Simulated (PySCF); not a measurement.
Isomers of C5H3F4O (doublet state), one GFN2-xTB conformer each. Single-point energies are computed at B3LYP/pcH-1 (PySCF, gas phase, no added dispersion term), electronic only. GFN2-xTB treats the open shell by occupation alone, and not every SCF solution was tested for stability.

```tsv
SMILES	GFN2-xTB relative energy (kcal/mol)
FC1=[C]OC[C@H]1C(F)(F)F	0.0
[H]/[C]=C/O/C(F)=C/C(F)(F)F	17.6
C=CO/C(F)=[C]\C(F)(F)F	19.2
```

Conformers: `[F:1][C:2]1=[C:3][O:4][CH2:5][C@H:6]1[C:7]([F:8])([F:9])[F:10]` (doublet state) with C2–C3–O4–C5 5°, C3–O4–C5–C6 -17°, O4–C5–C6–C7 -100°, F1–C2–C6–C5 171°; `[H]/[C:1]=[CH:2]/[O:3]/[C:4]([F:5])=[CH:6]/[C:7]([F:8])([F:9])[F:10]` (doublet state) with C1–C2–O3–C4 5°, C2–O3–C4–F5 9°; `[CH2:1]=[CH:2][O:3]/[C:4]([F:5])=[C:6]\[C:7]([F:8])([F:9])[F:10]` (doublet state) with C1–C2–O3–C4 -2°, C2–O3–C4–F5 -55°.

Problem. What does B3LYP/pcH-1 give for the same structures?

Solution. 
```csv
SMILES,B3LYP/pcH-1 E (Eh),B3LYP/pcH-1 (kcal/mol),GFN2-xTB (kcal/mol),point group
FC1=[C]OC[C@H]1C(F)(F)F,-666.82713,0.0,0.0,C1
[H]/[C]=C/O/C(F)=C/C(F)(F)F,-666.82128,3.7,17.6,C1
C=CO/C(F)=[C]\C(F)(F)F,-666.81873,5.3,19.2,C1
```

Both levels put the same isomer lowest; measured from each level's own lowest isomer, the values differ by up to 13.9 kcal/mol ([H]/[C]=C/O/C(F)=C/C(F)(F)F: 17.6 against 3.7). Neighbours under 5.0 kcal/mol apart (FC1=[C]OC[C@H]1C(F)(F)F and [H]/[C]=C/O/C(F)=C/C(F)(F)F; [H]/[C]=C/O/C(F)=C/C(F)(F)F and C=CO/C(F)=[C]\C(F)(F)F) can change places with a better method, another conformer or zero-point energy.

Cost: 3 timed runs behind this (inputs of 13 atoms) took 81 to 98 s of wall time each, on one thread of Arm Neoverse V1 or Arm Neoverse V2. The hosts were shared with other jobs, which can slow a run.
